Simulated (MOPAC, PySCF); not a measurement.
C₃H₆Si, SMILES `[SiH]1(C)C=C1`, neutral singlet in the gas phase. 

Cartesian coordinates (Å):
SMILES: C1=C[SiH]1C
```xyz
10

C     -1.6364     0.0447    -0.1136
Si     0.0858    -0.2379     0.5686
C      1.5438    -0.5202    -0.4888
C      1.5415     0.7179     0.0294
H     -1.5835     0.4658    -1.1268
H     -2.1990    -0.8998    -0.1560
H     -2.1999     0.7404     0.5257
H      0.0436    -0.8148     1.9466
H      2.2045    -1.0825    -1.1511
H      2.1996     1.5864    -0.0341
```
Charge 0, spin multiplicity 1.

All levels are single points at this geometry (PBE-D3(BJ)/def2-TZVP); Pople sets use spherical d functions. Orbital energies aren't observables, and empty levels follow the basis.

HF/6-31G* in PySCF gives gap (eV) = 14.09.

**Question.** Estimate the gap (eV) from each of these levels: PBE-D3(BJ)/def2-TZVP in PySCF; B3LYP/3-21G in PySCF; B3LYP/6-31G* in PySCF; B3LYP/LANL2DZ in PySCF; BP86/6-31G* in PySCF; M06-2X/6-31G* in PySCF; SVWN5/6-31G* in PySCF; HF/3-21G in PySCF; HF/STO-3G in PySCF; AM1 in MOPAC; PM3 in MOPAC; PM6 in MOPAC.

**Answer.** 
```json
[
 {"level": "PBE-D3(BJ)/def2-TZVP in PySCF", "gap (eV)": "4.81"},
 {"level": "B3LYP/3-21G in PySCF", "gap (eV)": "7.32"},
 {"level": "B3LYP/6-31G* in PySCF", "gap (eV)": "7.06"},
 {"level": "B3LYP/LANL2DZ in PySCF", "gap (eV)": "6.97"},
 {"level": "BP86/6-31G* in PySCF", "gap (eV)": "5.15"},
 {"level": "M06-2X/6-31G* in PySCF", "gap (eV)": "9.51"},
 {"level": "SVWN5/6-31G* in PySCF", "gap (eV)": "4.98"},
 {"level": "HF/3-21G in PySCF", "gap (eV)": "14.58"},
 {"level": "HF/STO-3G in PySCF", "gap (eV)": "17.16"},
 {"level": "AM1 in MOPAC", "gap (eV)": "10.62"},
 {"level": "PM3 in MOPAC", "gap (eV)": "9.55"},
 {"level": "PM6 in MOPAC", "gap (eV)": "9.43"}
]
```
